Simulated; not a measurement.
## Molecular dynamics of FH$_{6}$NSSi$_{2}$

Input file:

```yaml
crystal:
  periodic: [false, false, false]
  atoms:
    - { symbol: "N", position_ang: [-1.773855, -0.152943, -0.863349] }
    - { symbol: Si, position_ang: [-0.020487, -0.164239, -1.178037] }
    - { symbol: Si, position_ang: [1.33965, 0.176125, 0.623769] }
    - { symbol: F, position_ang: [1.749234, 1.771112, 0.768738] }
    - { symbol: S, position_ang: [0.472545, -0.499944, 2.44675] }
    - { symbol: H, position_ang: [-2.003393, -0.844324, -0.108839] }
    - { symbol: H, position_ang: [-2.055978, 0.766604, -0.445778] }
    - { symbol: H, position_ang: [0.285717, -1.460366, -1.741286] }
    - { symbol: H, position_ang: [0.226492, 0.85267, -2.176433] }
    - { symbol: H, position_ang: [2.575813, -0.575807, 0.490989] }
    - { symbol: H, position_ang: [-0.730236, 0.074214, 2.204176] }
basis:
  gaussian: { orbitals: STO-3G }
hamiltonian:
  xc: pbe0
  dispersion: d4
md:
  timestep: 0.5
  n_steps: 133
  ensemble: nvt_nose_hoover
  temperature: 500.0
  initial_velocities: maxwell_boltzmann
  seed: 662779
  nose_hoover: { tau: 50.0, chain_length: 3 }
scf:
  lower_state_search: "off"
```

Launched with:

```bash
$ dft run input.yaml --threads 1 --pin off --max-ram 2048MiB --backend cpu --events-out ev --progress --plain --runs-dir out
```

It starts from a relaxed structure.

Output, in part (step lines, the closing report, with atoms numbered from 0):

```
md step     0: t =     0.00 fs  T =   500.0 K  F+E_penalty+E_count = -30521.11746101 eV  E_kin = 0.581670 eV  conserved = -30520.53579101 eV  (12 SCF iters)
[... lines left out ...]
Total energy: -30520.74139312 eV, -1121.6165584956 hartree
Atom 0 at    -1.625228     0.381897    -1.077196 Å, force     1.507292    -1.461568    -1.573694 eV/Å
Atom 1 at    -0.012234    -0.383828    -1.142200 Å, force    -0.971376     1.360048     0.353340 eV/Å
Atom 2 at     1.300235     0.187362     0.608494 Å, force    -0.504400     0.195032     1.008043 eV/Å
Atom 3 at     1.362818     1.842664     0.727304 Å, force     0.118907    -0.230955     0.078490 eV/Å
Atom 4 at     0.651848    -0.603643     2.559133 Å, force     0.272529     0.555030    -1.431023 eV/Å
Atom 5 at    -2.294305    -0.052649    -0.441064 Å, force    -0.536869     0.215952     0.997632 eV/Å
Atom 6 at    -1.450245     1.369714    -0.887492 Å, force    -0.718931     0.949317     0.667264 eV/Å
Atom 7 at    -0.033719    -1.779477    -1.098298 Å, force    -0.434133    -1.423048    -0.191413 eV/Å
Atom 8 at     0.451603     0.052339    -2.422081 Å, force     0.655029     0.071875    -0.261174 eV/Å
Atom 9 at     2.615877    -0.309196     0.335790 Å, force     0.575623    -0.134244     0.170760 eV/Å
Atom 10 at    -0.607676    -0.145064     2.341185 Å, force     0.036328    -0.097438     0.181776 eV/Å
Dipole moment:    -0.035945    -0.023824     0.028013 e Å
```

The steps, from the saved trajectory:

```
time (fs)  T (K)  potential energy less start (eV)  conserved less start (meV/atom)
      0.0    500                             0.000                             0.00
      2.0    389                             0.131                             0.19
      4.0    346                             0.181                             0.13
      6.0    316                             0.217                             0.11
      8.0    237                             0.310                             0.18
     10.0    232                             0.317                             0.15
     12.0    270                             0.274                             0.12
     14.0    270                             0.277                             0.14
     16.0    306                             0.238                             0.19
     18.0    415                             0.114                             0.03
     20.0    339                             0.210                             0.18
     22.0    307                             0.251                             0.18
     24.0    359                             0.196                             0.10
     26.0    338                             0.227                             0.13
     28.0    300                             0.277                             0.17
     30.0    325                             0.254                             0.13
     32.0    321                             0.266                             0.13
     34.0    306                             0.292                             0.21
     36.0    402                             0.188                             0.10
     38.0    408                             0.193                             0.09
     40.0    316                             0.311                             0.26
     42.0    387                             0.238                             0.09
     44.0    376                             0.262                             0.13
     46.0    295                             0.368                             0.19
     48.0    285                             0.389                             0.21
     50.0    359                             0.314                             0.09
     52.0    342                             0.347                             0.23
     54.0    428                             0.259                             0.14
     56.0    482                             0.212                             0.09
     58.0    393                             0.333                             0.28
     60.0    471                             0.257                             0.17
     62.0    554                             0.176                             0.09
     64.0    472                             0.289                             0.20
     66.0    411                             0.374                             0.21
```

The run went to its last step. The conserved energy stayed within 0.28 meV per atom of its start (net change 0.19 meV per atom), so the integration is sound. The mean temperature of the second half is 21 % below the set value. A run of 0.067 ps of so small a system gives no equilibrium averages. Limits of this set-up: minimal basis.

The same pairs are bonded in the first frame and the last. Pairs count as bonded within 1.25 times the sum of covalent radii (0.12 Å more for H–H).

Last frame:

```xyz
11
Properties=species:S:1:pos:R:3
N -1.625 0.382 -1.077
Si -0.012 -0.384 -1.142
Si 1.300 0.187 0.609
F 1.363 1.843 0.727
S 0.652 -0.604 2.559
H -2.294 -0.053 -0.441
H -1.450 1.370 -0.887
H -0.034 -1.780 -1.098
H 0.452 0.052 -2.422
H 2.616 -0.309 0.336
H -0.608 -0.145 2.341
```

The run took 10 min on 1 CPU thread of a shared host.
